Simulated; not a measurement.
All-electron atom: the arsenic ion As18+ in [Ne] 3s2 3p2 4s1 (not the ground configuration). Calculated with a radial shooting solver on a logarithmic mesh with Libxc functionals: Dirac Kohn-Sham, B86b exchange with PBE correlation, spin-unpolarised, spherical densities, point nucleus; open shells are shared between the two j in proportion to 2j + 1.

Radial electron density D(r) = 4 pi r^2 rho(r):

```
   r/bohr * D(r) (the largest magnitude, 45.9, reaches the edge; | marks zero)
 0.001936 |*
 0.002461 | *
 0.003154 |   *
 0.004009 |    *
 0.005097 |       *
 0.006479 |          *
 0.008303 |               *
  0.01056 |                      *
  0.01342 |                             *
  0.01706 |                                     *
  0.02169 |                                           *
  0.02779 |                                                *
  0.03533 |                                                *
  0.04491 |                                            *
  0.05709 |                                       *
  0.07316 |                                      *
    0.093 |                                           *
   0.1182 |                                                    *
   0.1503 |                                                      *
   0.1911 |                                            *
   0.2448 |                          *
   0.3113 |               *
   0.3957 |             *
    0.503 |            *
   0.6446 |      *
   0.8195 |  *
    1.042 | *
    1.324 |*
    1.684 *
    2.157 *
```

D(r) has 3 maxima, at r = 0.0316, 0.140, 0.409 bohr, and minima at 0.0681, 0.380 bohr, inside which lie 2.12, 10.74 electrons.

Timing: the run behind this took 0.07 s of wall time on one thread (processor not recorded).
